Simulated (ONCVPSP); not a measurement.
**U (Z = 92): one change to an ONCV potential, before and after**

```
Element                 : uranium (U)
Generator               : ONCVPSP 4.0.1
Type                    : optimised norm-conserving Vanderbilt (ONCV)
Functional              : PBE
Relativity              : scalar-relativistic
Frozen core             : [Xe] 4f14 5d10
Valence charge          : 14
Reference configuration : 5f3 6s2 6p6 (charge +3)
Partial waves           : 6s: rc 2.30 bohr, ncon 4, nbas 8, qcut 5.3 1/bohr, 2 projectors, debl 2.1 Ha; 6p: rc 2.00 bohr, ncon 4, nbas 7, qcut 3.9 1/bohr, 2 projectors, debl 0.6 Ha; d scattering state at 0.07 Ha: rc 1.80 bohr, ncon 3, nbas 8, qcut 6 1/bohr, 2 projectors, debl 3 Ha; 5f: rc 2.00 bohr, ncon 3, nbas 7, qcut 7 1/bohr, 2 projectors, debl 3.3 Ha
Local potential         : polynomial inside 1.70 bohr (lpopt 3, dvloc0 -1 Ha)
Core correction         : none
```

In the s channel the program set the typed energies aside and used -2.590, 0.050 Ha. In the p channel the program set the typed energies aside and used -1.672, 0.250 Ha. In the d channel the program set the typed energies aside and used 0.050, 3.050 Ha.

Change: all radii scaled by about 0.90 (s 2.06, p 1.80, d 1.62, f 1.80 bohr); local potential polynomial inside 1.52 bohr (lpopt 3, dvloc0 -1 Ha).

Cutoffs: the cutoffs (Ha) at which the residual kinetic energy of the hardest occupied pseudo-wave falls to 1 and 0.1 mHa per electron; they do not see the model core or the augmentation charge, which bear on the density cutoff. Errors are all-electron minus pseudo energies relative to the spin-unpolarised reference configuration.

Q: How do hardness, ghosts and transferability respond?

A: The potential gets harder (30 Ha and 44 Ha → 38 Ha and 90 Ha); the lowest positive-energy flag moves from s at 58.8 eV to s at 19.9 eV; of the 3 tests that both files solve, the error grows in 3 and shrinks in 0 by more than 15 % and 0.3 meV (median size 62.9 → 76.7 meV); neither file shows a bound ghost. A smaller radius makes the pseudo-wave follow the all-electron one further in, where it bends more sharply, so more plane waves are needed. That the errors move this way runs against the usual rule that smaller radii transfer better.

| quantity | base | changed |
| --- | --- | --- |
| cutoff, loose | 30 Ha | 38 Ha |
| cutoff, tight | 44 Ha | 90 Ha |
| loose cutoff by channel | s 10 Ha, p 30 Ha, f 23 Ha | s 11 Ha, p 38 Ha, f 33 Ha |
| bound ghosts | none | none |
| GHOST(+) flags under 300 eV | s at 58.8 eV | s at 19.9 eV, d at 149.2 eV |
| tests with a reliable result | 3 of 4 | 3 of 4 |
| error for 5f3 6s2 6p6 6d1 7s1, meV [ΔE -30.19 eV] | +70 | +81 |
| error for 5f3 6s2 6p6 6d1, meV [ΔE -18.15 eV] | +59 | +75 |
| error for 5f3 6s2 6p6 6d1 7p1, meV [ΔE -26.19 eV] | +63 | +77 |

Of two timed runs behind this, the shorter needed 6.2 s of wall time and the longer 6.5 s, on one thread (processor not recorded).
